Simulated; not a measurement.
Basis-set extrapolation for C$_{3}$H$_{6}$BN (PBE0-D4/def2-TZVP geometry, frozen core, the Gaussian-basis code of the program). Multiplicity 1, RHF reference.

```tsv
	def2-TZVPP	def2-QZVPP
HF	-196.231933	-196.240855
MP2 correlation	-0.791264	-0.841529
CCSD(T) correlation	-0.864655	not run
```

Energies in hartree. Use E(X) = E(∞) + A·exp(−7.88·√X) for Hartree–Fock and E(X) = E(∞) + B·X^(−2.97) for correlation, with X = 3 and 4, and add CCSD(T) minus MP2 of the smaller set to the MP2 limit.

Task: What is the CCSD(T) energy at the basis-set limit?

Result: HF limit: -196.240855 + (-0.008922) × 0.13774 = -196.24208. MP2 limit: -0.841529 + (-0.050265) × 0.74074 = -0.87876. Higher-order term: -0.864655 − (-0.791264) = -0.07339. Total: -197.19423 hartree, 256.4 kJ/mol below CCSD(T)/def2-TZVPP.

Wall-clock times of runs on this molecule (11 atoms): PBE0-D4/def2-TZVPP single point, 3.6 s; CCSD(T)/def2-TZVPP single point, 10 min. They ran on 2 threads of Arm Neoverse V1. The hosts were shared with other jobs. The program was a development build.
